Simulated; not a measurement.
Results of a calculation; reference values are marked as such.
The thorium ion Th15+, configuration [Xe] 4f14 5d7. Level of theory: scalar-relativistic Kohn-Sham, LB94 model potential, spin-polarised, spherical densities, finite nucleus; open shells are filled with parallel spins first (spin-orbit coupling, left out, can overturn this in heavy ions); Fermi nuclear charge, rms radius 5.7848 fm (a radial shooting solver on a logarithmic mesh with Libxc functionals).

Unscreened Slater integrals over Kohn-Sham orbitals (hartree). They are taken over the spin-up orbitals. Empty in this configuration: 6s.

F0(5d,5d): 1.0352
F2(5d,5d): 0.55425
F4(5d,5d): 0.38064
F0(5d,5p): 1.0975
F2(5d,5p): 0.57974
G1(5d,5p): 0.72480
G3(5d,5p): 0.45968
F0(5d,5s): 1.1419
G2(5d,5s): 0.51449
F0(5d,6s): 0.80328
G2(5d,6s): 0.14699
F0(5p,5p): 1.1773
F2(5p,5p): 0.63673
F0(5p,5s): 1.2367
G1(5p,5s): 0.82356
F0(5p,6s): 0.82711
G1(5p,6s): 0.087564
F0(5s,5s): 1.3106
F0(5s,6s): 0.84476
G0(5s,6s): 0.055504
F0(6s,6s): 0.70250

Derived for the open shells (J is the average intra-shell exchange parameter used in DFT+U). 5d: Racah B = F2/49 - 5 F4/441 = 0.006996 hartree, C = 35 F4/441 = 0.03021 hartree, C/B = 4.32, F4/F2 = 0.687, J = (F2 + F4)/14 = 0.06678 hartree.

Run time: the calculation behind this needed 0.28 s of wall time on one thread (processor not recorded).
